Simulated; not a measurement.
CH₅FOSiTe (`C[Si](O)(F)[TeH]`), relaxed with RKS PBE0-D4/def2-TZVP in the Gaussian-basis code of the program from a PBE-D4/def2-SVP geometry. The force threshold is 0.005 eV/Å; the program also tests the step.

Total charge 0; spin multiplicity 1. Te: def2 effective core potential.

Start:

```xyz
10

C     1.332    0.235   -0.654
Si   -0.417    0.075   -0.042
O    -1.314   -0.595   -1.279
F    -0.987    1.567    0.345
Te   -0.707   -1.329    2.043
H     1.762   -0.766   -0.856
H     1.964    0.741    0.102
H     1.353    0.826   -1.592
H    -2.228   -0.828   -1.034
H    -0.759    0.075    2.967
```

(1) By how much does the energy fall, and how many steps does the optimiser take? (Estimate.)

(2) Which bonds change most? (An estimate is asked.)

(3) Give the relaxed structure. (An estimate is asked.)

Answers

(1) The program gave: 0.08 eV, in 11 steps, 2 of them rejected.

(2) The calculation gave: Si2–F4 from 1.643 to 1.599 Å; Si2–O3 from 1.668 to 1.632 Å; Si2–Te5 from 2.530 to 2.501 Å; Te5–H10 from 1.681 to 1.656 Å.

(3) Computed: 
```xyz
10

C     1.306    0.237   -0.625
Si   -0.438    0.077   -0.052
O    -1.291   -0.613   -1.260
F    -1.005    1.534    0.281
Te   -0.771   -1.285    2.020
H     1.727   -0.748   -0.834
H     1.918    0.718    0.140
H     1.346    0.837   -1.538
H    -2.213   -0.821   -1.093
H    -0.578    0.064    2.961
```

Wall time of a run on this molecule (10 atoms): PBE0-D4/def2-TZVP relaxation, 35 s. It ran on 4 threads of AMD EPYC 9R14. The host was shared with other jobs. The program was a development build.
